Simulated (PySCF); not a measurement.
Species: BrH₇Si₄.
Geometry (GFN2-xTB, Å), atoms numbered from 1 in this order:
```
atom  x, y, z in Å
Br1    2.9493    1.4591   -0.4235
Si2    1.2486    0.5840    0.8142
Si3   -0.8326    1.4684    0.1155
Si4   -1.3601   -0.6389   -0.8092
Si5    0.6508   -1.5618    0.0139
H6     1.8228    0.8200    2.1418
H7    -1.6585    1.8891    1.2550
H8    -0.7925    2.6447   -0.7573
H9    -1.5274   -0.6744   -2.2657
H10   -2.5889   -1.2560   -0.2955
H11    0.5108   -2.5332    1.1069
H12    1.5786   -2.2018   -0.9223
```

Jobs on this species (12 atoms, 98 electrons) with PySCF (density fitting). Hardware of each: one thread, Intel Xeon 6975P-C (x86_64), no GPU, shared host. The host was shared with other jobs, so the times are rough. Peak memory is the resident size of the whole Python process, interpreter and libraries included.

```
                                                      level and settings                                                                          work  basis functions  SCF cycles  wall time  peak memory
                                                          PBE0/def2-SVPD             6 singlets by full TDDFT, 2 Tamm–Dancoff triplets, polarisability              193           ?          ?            ?
OPBE/ANO-RCC-VDZP, damping 0.2 at the start, DIIS from the seventh cycle  spin–spin couplings from 11 perturbed nuclei, spin–dipole term for 4 of them              134           ?          ?            ?
       PBE0/3-21G, damping 0.3 at the start, DIIS from the seventh cycle                                            shieldings, ring-centre shieldings               88          10      5.1 s     0.53 GiB
                              PBE0/3-21G, fitting basis def2-qzvpp-jkfit  spin–spin couplings from 11 perturbed nuclei, spin–dipole term for 4 of them               88           8       11 s     0.71 GiB
                                                           PBE0/pcSseg-1               shieldings, ring-centre shieldings, charges and field gradients              172          10       15 s     0.84 GiB
```

Task: Fill in the missing figures.

Result: 
- PBE0/def2-SVPD; 6 singlets by full TDDFT, 2 Tamm–Dancoff triplets, polarisability: 16 s, 0.84 GiB, 10 SCF cycles
- OPBE/ANO-RCC-VDZP, damping 0.2 at the start, DIIS from the seventh cycle; spin–spin couplings from 11 perturbed nuclei, spin–dipole term for 4 of them: 46 s, 0.62 GiB, 14 SCF cycles

Task: What do all jobs in the table cost together?

Result: About 93 s; the longest takes about 49 % of that, and about 9 times as long as the shortest.
